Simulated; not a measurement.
Species: HBr2, net charge -1, singlet state. It need not be the lowest isomer of its formula. SMILES: Br.[Br-]
Geometry from a B3LYP-D3(BJ)/def2-TZVP optimisation:
```xyz
3

Br     0.0000     0.0000    -1.7252
H      0.0000     0.0000     0.0000
Br     0.0000     0.0000     1.7252
```
Charge -1, spin multiplicity 1.

Parts of the frozen-core correlation energy in STO-3G (hartree). Frozen orbitals: 28; correlated occupied orbitals by spin: 8 and 8; virtual: 1 and 1. No spin-orbit coupling. No relativistic terms.

```tsv
term	value
reference (HF)	-5089.82897
MP2 opposite-spin	-0.01361
MP2 same-spin	0.00000
CCSD correlation	-0.01807
(T)	0.00000
FCI minus CCSD(T)	0.00000
T1 diagnostic	0.004
largest doubles amplitude	0.086
```
